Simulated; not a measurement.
Values are calculated unless marked as measured or tabulated.
Question: Db, configuration [Rn] 5f14 6d3 7s2. Code: a radial shooting solver on a logarithmic mesh with Libxc functionals. Model: non-relativistic Kohn-Sham, revPBE, spin-polarised, spherical densities, point nucleus; open shells are filled with parallel spins first (spin-orbit coupling, left out, can overturn this in heavy ions); relativity is left out, which matters for an element this heavy. Some entries of the table are withheld. Estimate them.

| orbital | occ. | eigenvalue (hartree) | <1/r> (bohr^-1) | r(max) (bohr) |
|---|---|---|---|---|
| 1s down | 1 | -4857.849 | 104.4 | 0.009558 |
| 1s up | 1 | -4857.849 | 104.4 | 0.009558 |
| 2s up | 1 | -865.3435 | 24.91 | 0.05153 |
| 2s down | 1 | -865.3409 | 24.91 | 0.05153 |
| 2p up | 3 | -840.9381 | 24.96 | 0.03981 |
| 2p down | 3 | -840.9361 | 24.96 | 0.03981 |
| 3s up | 1 | -227.6385 | 9.925 | 0.1381 |
| 3s down | 1 | -227.6377 | 9.925 | 0.1381 |
| 3p up | 3 | -215.3451 | 9.898 | 0.1290 |
| 3p down | 3 | -215.3445 | 9.898 | 0.1290 |
| 3d up | 5 | -192.3810 | 9.866 | 0.1000 |
| 3d down | 5 | -192.3796 | 9.866 | 0.1000 |
| 4s up | 1 | -61.44276 | 4.617 | 0.2961 |
| 4s down | 1 | -61.44142 | 4.617 | 0.2961 |
| 4p up | 3 | -55.49892 | 4.548 | 0.2918 |
| 4p down | 3 | -55.49744 | 4.548 | 0.2918 |
| 4d up | 5 | -44.34841 | 4.417 | 0.2778 |
| 4d down | 5 | -44.34654 | 4.417 | 0.2778 |
| 4f up | 7 | -28.68812 | 4.225 | 0.2298 |
| 4f down | 7 | -28.68639 | 4.225 | 0.2298 |
| 5s up | 1 | -13.83646 | 2.230 | 0.5883 |
| 5s down | 1 | -13.83326 | 2.230 | 0.5884 |
| 5p up | 3 | -11.33690 | 2.143 | 0.6000 |
| 5p down | 3 | -11.33384 | 2.143 | 0.6000 |
| 5d up | 5 | -6.85078 | 1.953 | 0.6267 |
| 5d down | 5 | -6.84753 | 1.953 | 0.6267 |
| 6s up | 1 | -1.94700 | 0.9401 | 1.246 |
| 6s down | 1 | -1.90402 | 0.9481 | 1.241 |
| 5f up | 7 | -1.35632 | 1.537 | 0.6976 |
| 5f down | 7 | -1.34720 | 1.543 | 0.6974 |
| 6p up | 3 | -1.22976 | 0.8377 | (1) |
| 6p down | 3 | -1.17697 | 0.8464 | (2) |
| 6d up | 3 | -0.21963 | 0.5662 | 1.756 |
| 7s up | 1 | (3) | 0.3217 | 3.292 |
| 6d down | 0 | -0.15659 | 0.5536 | 1.741 |
| 7s down | 1 | (4) | 0.2984 | 3.498 |

Answer: 
(1) 6p up r(max) (bohr): 1.351
(2) 6p down r(max) (bohr): 1.342
(3) 7s up eigenvalue (hartree): -0.16427
(4) 7s down eigenvalue (hartree): -0.13538

The run behind this took 0.29 s on one thread of Arm Neoverse V2. The host was shared with other jobs, which can slow a run.
